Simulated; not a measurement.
The berkelium ion Bk87+, configuration [Ne].

All-electron calculation, scalar-relativistic Kohn-Sham, r2SCAN, spin-polarised, spherical densities, finite nucleus; meta-GGA in the generalised Kohn-Sham scheme; Fermi nuclear charge, rms radius 5.82 fm (estimated from 0.836 A^(1/3) + 0.57 fm). Program: a radial shooting solver on a logarithmic mesh with Libxc functionals.

Energy parts (eV):
part                       energy
total                  -557502.25
kinetic                 717280.73
electron-nucleus      -1300469.13
Hartree                  31075.87
exchange-correlation     -5389.72

Orbitals (lengths in bohr, moments of r in powers of bohr; r(max) is where P^2 peaks; r(90%) holds 90 % of the orbital's charge):
orbital  occ.  eigenvalue (eV)    r(max)  r(90%)      <r>
1s          2        -141598.4  0.007354  0.0234  0.01259
2s          2        -34148.55   0.04413  0.0815  0.05216
2p          6        -29493.11   0.03817  0.0802  0.04910

The highest occupied level is 2p at -29493 eV. Summed over all electrons, <r^2> = 0.02462 bohr^2, which gives a Langevin (diamagnetic) susceptibility term of -0.0195 x 10^-6 cm^3/mol.

The run behind this took 0.09 s of wall time on one thread (processor not recorded).
